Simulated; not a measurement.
The gradient vanishes at this geometry of Ga(Me)2.

```xyz
9

Ga     0.6487    -0.1062     0.7831
C      1.3626     0.1798    -1.0608
H      0.9653     1.1230    -1.4495
H      1.0021    -0.6276    -1.7062
H      2.4505     0.2084    -1.1009
C     -1.3268    -0.1831     1.0828
H     -1.8700    -0.0697     0.1409
H     -1.6315     0.6110     1.7688
H     -1.6008    -1.1359     1.5419
```
Charge 0, spin multiplicity 2.

Q: Is this stationary point a minimum or a saddle point for PBE0/def2-TZVP, unrestricted as run? Give the evidence from the Hessian.

A: First-order saddle, 47i cm⁻¹. Modes (cm⁻¹): 47i, 56, 147, 500, 547, 575 (the lowest ones). The lowest imaginary mode moves mainly H8, H9, H7. Stepping along it and relaxing lowers the energy by 0.005 eV: the bonds are kept (that point against this one: another conformation, C–Ga–C–H torsions 58/59/60/179/180° against 1/58/59/120/122/180°), and the structure is then a minimum (lowest mode 30 cm⁻¹), with the two methyl groups oriented alike. At the final point <S²> = 0.75.
